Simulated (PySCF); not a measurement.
**Vertical excitation energies**

Species: C3H11ClP2Si.
InChI=1S/C3H11ClP2Si/c1-2-3-7(4,5)6/h2-3,5-6H2,1H3

Method used: TDDFT PBE0/def2-SVPD, vertical, gas phase, core orbitals frozen in the response (PySCF 2.14.0, density-fitted response routines). The structure is a single GFN2-xTB conformer in the gas phase; no vibrational or solvent corrections. Torsions of this conformer, `[CH3:1][CH2:2][CH2:3][Si:4]([PH2:5])([PH2:6])[Cl:7]`: C1–C2–C3–Si4 -67°, C2–C3–Si4–P5 -47°, H–P5–Si4–C3 94°, H–P5–Si4–C3 -173°, H–P6–Si4–C3 -111°, H–P6–Si4–C3 156°.

```csv
state,λ (nm),E (eV),f,"main configurations (H = HOMO, L = LUMO)"
S1,229.2,5.41,0.0092,"H→L (68%), H→L+1 (30%)"
S2,209.1,5.93,0.182,"H→L+1 (64%), H→L (26%)"
S3,197.2,6.29,0.0067,"H-1→L (45%), H→L+3 (35%), H-1→L+1 (12%)"
S4,193.9,6.39,0.295,H→L+2 (85%)
S5,189.1,6.56,0.019,"H→L+3 (56%), H-1→L (27%), H-1→L+1 (9%)"
S6,184.2,6.73,0.011,"H-1→L+1 (64%), H-1→L (15%), H-2→L (15%)"
S7,179.2,6.92,0.014,H-2→L (68%)
S8,178.4,6.95,0.032,H→L+4 (85%)
```

Triplets, Tamm–Dancoff:

```json
{"state": "T1", "E (eV)": "4.66", "λ (nm)": "266.1", "main configurations (H = HOMO, L = LUMO)": "H→L (70%), H→L+1 (25%)"}
{"state": "T2", "E (eV)": "5.15", "λ (nm)": "240.9", "main configurations (H = HOMO, L = LUMO)": "H→L+1 (66%), H→L (24%)"}
{"state": "T3", "E (eV)": "5.67", "λ (nm)": "218.7", "main configurations (H = HOMO, L = LUMO)": "H→L+3 (66%)"}
```

The lowest singlet lies at 5.41 eV (229 nm, ultraviolet) and is weak; its leading configuration is HOMO→LUMO (68%). The strongest level in the table is S4 at 6.39 eV (194 nm, f = 0.295). Löwdin shares by element: HOMO phosphorus 73%, silicon 9% (atoms not listed hold the other 18%); LUMO phosphorus 46%, silicon 22%, hydrogen 6% or more (atoms not listed hold the other 26%). Weighted by f, the mean energy of these states is 6.28 eV. The listed states span 1.54 eV, and the widest gap between neighbours is 0.52 eV (S1 to S2). The oscillator strengths of these states sum to 0.568; summed over the whole spectrum of an exact calculation they would give the number of electrons, 90 (Thomas–Reiche–Kuhn). No computed singlet lies in the visible range (380 to 750 nm); the lowest, at 229 nm, stands 2.15 eV above its violet end (3.26 eV). Only the lowest 8 singlets were computed, as vertical energies without vibronic structure.

The TDDFT PBE0/def2-SVPD run behind this (18 atoms in its input) took 1.8 min (wall time) on one thread of Arm Neoverse V1, with a peak memory of 0.91 GiB. The host was shared, so the time is rough.
